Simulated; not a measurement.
Input (MP2/def2-TZVP):

Input:
```yaml
crystal:
  periodic: [false, false, false]
  atoms:
    - {symbol: C, position_ang: [0.74148865, -1.28653962, -0.32335225]}
    - {symbol: Se, position_ang: [-0.21388692, 0.36606753, 0.09144170]}
    - {symbol: H, position_ang: [1.78584965, -1.11162642, -0.05722648]}
    - {symbol: H, position_ang: [0.67976908, -1.50618972, -1.38615624]}
    - {symbol: H, position_ang: [0.35760483, -2.10924229, 0.27447826]}
basis:
  gaussian:
    orbitals: def2-TZVP
magnetization: {spin_polarized: true, initial_magnetization: 1}
correlation: {method: mp2, electrons: outside_noble_gas}
relax: {f_tol: 0.003, max_steps: 100}
```

Output:

```
Functional definition: HF
these checks for a lower state are left out or cut short: cluster_reference
integrals: 0.06 GiB planned
729 factors; integrals over basis functions are off by at most 3.2e-4 eV
mean field: 0.30 GiB planned
mean field evaluation 1: about -66379.8691 eV, gradient 1.3e1 eV
mean field evaluation 2: about -66379.8696 eV, gradient 1.3e1 eV
mean field evaluation 4: about -66380.9875 eV, gradient 2.0e0 eV
mean field evaluation 8: about -66381.0257 eV, gradient 5.7e-4 eV
mean field evaluation 16: about -66380.9970 eV, gradient 1.8e-6 eV
mean field evaluation 32: about -66381.0252 eV, gradient 4.3e-2 eV
mean field -66381.02567062 eV, -2439.4576987199 hartree, gradient 1.4e-6 eV, S^2 0.762122; 6 other end points of the search recorded, 0 dependent functions left out
15 core orbitals not correlated
reference -66381.02567062 eV, -2439.4576987199 hartree; 7, 6 occupied and 75, 76 virtual orbitals, 729 factors
densities: 0.26 GiB planned
second order -8.13857653 eV of doubles, -0.00000000 eV of singles
the calculation of the forces begins
relax step   1: F+E_penalty+E_count = -66389.16424715 eV  Δ(F+E_penalty+E_count) = +0.000e0 eV  max|allowed force component| = 1.742e-1 eV/Å  Δτ_max = 0.0000 Å  (231 SCF iters, accepted)
these checks for a lower state are left out or cut short: starts, cluster_reference, orbital_swaps, neighbouring_geometries, increment
integrals: 0.06 GiB planned
729 factors; integrals over basis functions are off by at most 3.2e-4 eV
mean field: 0.30 GiB planned
mean field evaluation 64: about -66381.0263 eV, gradient 2.1e-5 eV
mean field -66381.02632056 eV, -2439.4577226050 hartree, gradient 1.5e-6 eV, S^2 0.762097; 0 other end points of the search recorded, 0 dependent functions left out
15 core orbitals not correlated
reference -66381.02632056 eV, -2439.4577226050 hartree; 7, 6 occupied and 75, 76 virtual orbitals, 729 factors
densities: 0.26 GiB planned
second order -8.13896246 eV of doubles, -0.00000000 eV of singles
the calculation of the forces begins
relax step   2: F+E_penalty+E_count = -66389.16528302 eV  Δ(F+E_penalty+E_count) = -1.036e-3 eV  max|allowed force component| = 7.703e-2 eV/Å  Δτ_max = 0.0067 Å  (42 SCF iters, accepted)
these checks for a lower state are left out or cut short: starts, cluster_reference, orbital_swaps, neighbouring_geometries, increment
integrals: 0.06 GiB planned
729 factors; integrals over basis functions are off by at most 3.2e-4 eV
mean field: 0.30 GiB planned
mean field -66381.02613779 eV, -2439.4577158884 hartree, gradient 1.5e-6 eV, S^2 0.762086; 0 other end points of the search recorded, 0 dependent functions left out
15 core orbitals not correlated
reference -66381.02613779 eV, -2439.4577158884 hartree; 7, 6 occupied and 75, 76 virtual orbitals, 729 factors
densities: 0.26 GiB planned
second order -8.13930629 eV of doubles, -0.00000000 eV of singles
the calculation of the forces begins
relax step   3: F+E_penalty+E_count = -66389.16544408 eV  Δ(F+E_penalty+E_count) = -1.611e-4 eV  max|allowed force component| = 1.226e-2 eV/Å  Δτ_max = 0.0022 Å  (42 SCF iters, accepted)
these checks for a lower state are left out or cut short: starts, cluster_reference, orbital_swaps, neighbouring_geometries, increment
integrals: 0.06 GiB planned
729 factors; integrals over basis functions are off by at most 3.2e-4 eV
mean field: 0.30 GiB planned
mean field -66381.02599104 eV, -2439.4577104951 hartree, gradient 4.5e-6 eV, S^2 0.762085; 0 other end points of the search recorded, 0 dependent functions left out
15 core orbitals not correlated
reference -66381.02599104 eV, -2439.4577104951 hartree; 7, 6 occupied and 75, 76 virtual orbitals, 729 factors
densities: 0.26 GiB planned
second order -8.13945927 eV of doubles, -0.00000000 eV of singles
the calculation of the forces begins
relax step   4: F+E_penalty+E_count = -66389.16545030 eV  Δ(F+E_penalty+E_count) = -6.220e-6 eV  max|allowed force component| = 1.932e-3 eV/Å  Δτ_max = 0.0005 Å  (32 SCF iters, accepted)
these checks for a lower state are left out or cut short: cluster_reference
integrals: 0.06 GiB planned
729 factors; integrals over basis functions are off by at most 3.2e-4 eV
mean field: 0.30 GiB planned
mean field evaluation 96: about -66381.0260 eV, gradient 3.8e-4 eV
mean field evaluation 128: about -66381.0242 eV, gradient 6.4e-2 eV
mean field -66381.02599104 eV, -2439.4577104951 hartree, gradient 4.5e-6 eV, S^2 0.762085; 7 other end points of the search recorded, 0 dependent functions left out
15 core orbitals not correlated
reference -66381.02599104 eV, -2439.4577104951 hartree; 7, 6 occupied and 75, 76 virtual orbitals, 729 factors
densities: 0.26 GiB planned
second order -8.13945927 eV of doubles, -0.00000000 eV of singles
the calculation of the forces begins
Total energy: -66389.16545030 eV, -2439.7568301061 hartree
Atom 0 at     0.739892    -1.282954    -0.322360 Å, force    -0.001932     0.000792    -0.000087 eV/Å
Atom 1 at    -0.209753     0.359559     0.089880 Å, force    -0.000121     0.000329     0.000096 eV/Å
Atom 2 at     1.784701    -1.110222    -0.056939 Å, force     0.001894     0.000087     0.000399 eV/Å
Atom 3 at     0.678831    -1.505887    -1.384758 Å, force     0.000300    -0.000191    -0.001342 eV/Å
Atom 4 at     0.357154    -2.108026     0.273363 Å, force    -0.000142    -0.001017     0.000934 eV/Å
Dipole moment:     0.159692    -0.258958    -0.063059 e Å
Checks for a lower state left out: cluster_reference
```
